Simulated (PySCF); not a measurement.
Point-charge models of `FCc1ncsn1` against its computed dipole.

Coordinates (GFN2-xTB, dihedral held, Å) and charges (e) from the PBE0/pcSseg-1 density (PySCF):

```csv
atom,x,y,z,Mulliken,IAO,Hirshfeld,ESP-fitted
F1,-2.349,-0.960,-0.449,-0.3169,-0.3067,-0.1091,-0.1996
C2,-1.596,-0.016,0.181,+0.3042,+0.0360,+0.0284,-0.1869
C3,-0.139,-0.174,-0.100,+0.1680,+0.1960,+0.0911,+0.7689
N4,0.730,0.699,0.464,-0.3884,-0.3068,-0.1782,-0.6297
C5,1.930,0.396,0.101,-0.0503,-0.1604,+0.0029,+0.1231
S6,1.966,-0.979,-0.945,+0.3707,+0.4934,+0.1832,+0.1561
N7,0.348,-1.111,-0.865,-0.4828,-0.4606,-0.2020,-0.4821
H8,-1.779,-0.105,1.258,+0.1304,+0.1616,+0.0565,+0.1460
H9,-1.937,0.968,-0.165,+0.1304,+0.1616,+0.0565,+0.1441
H10,2.805,0.928,0.410,+0.1346,+0.1858,+0.0708,+0.1601
```

Q: What dipole does each set of charges give (1 e·Å = 4.803 D), and what does the density give?

A: The full density gives (2.29, 1.53, 0.91) D, 2.90 D in size; dipole vectors point from the negative to the positive end.

| scheme | μx | μy | μz | size (D) | share of the full size (%) | angle to the full dipole (°) |
| --- | --- | --- | --- | --- | --- | --- |
| Mulliken | 1.49 | 1.87 | 1.25 | 2.70 | 93 | 19 |
| IAO | 4.00 | 1.55 | 0.73 | 4.35 | 150 | 15 |
| Hirshfeld | 1.69 | 0.60 | 0.26 | 1.82 | 63 | 17 |
| ESP-fitted | 2.34 | 1.56 | 0.93 | 2.97 | 102 | 0 |

Q: Which set comes closest?

A: Length of the difference vector: ESP-fitted 0.07 D, Mulliken 0.94 D, Hirshfeld 1.28 D, IAO 1.73 D. Closest: ESP-fitted. ESP charges are fitted to the potential around the molecule, whose slowest-falling term is the dipole's. 

Q: What is left for the Hirshfeld atoms' own dipoles?

A: The shares of the density sum to the whole, so what Σ q r misses lies in dipoles about the nuclei. The atomic dipoles sum to (2.29, 1.53, 0.91) − (1.69, 0.60, 0.26) = (0.60, 0.93, 0.65) D, 1.28 D in size.

Q: With the origin at the mean of the coordinates, (-0.002, -0.035, -0.011) Å, which are the largest single terms, by size, of the Mulliken dipole along the direction of the full one?

A: F1 +3.77, N4 -2.08, H10 +1.85, C2 -1.74, S6 +1.36 D; all 10 atoms together +2.55 D. The single terms depend on the origin, their sum doesn't.

Q: Give the size of the full dipole in other units.

A: 2.90 D = 1.140 au = 0.603 e·Å = 9.66 × 10⁻³⁰ C·m.

The geometry is a constrained GFN2-xTB structure with the dihedral N4–C3–C2–F1 held at 180°, isolated molecule; it need not be a minimum.

Run time: the PBE0/pcSseg-1 NMR shielding run behind this (10 atoms in its input) took 11 s of wall time on one thread of Intel Xeon 6975P-C, with a peak memory of 0.69 GiB. The host was shared with other jobs, which can slow a run.
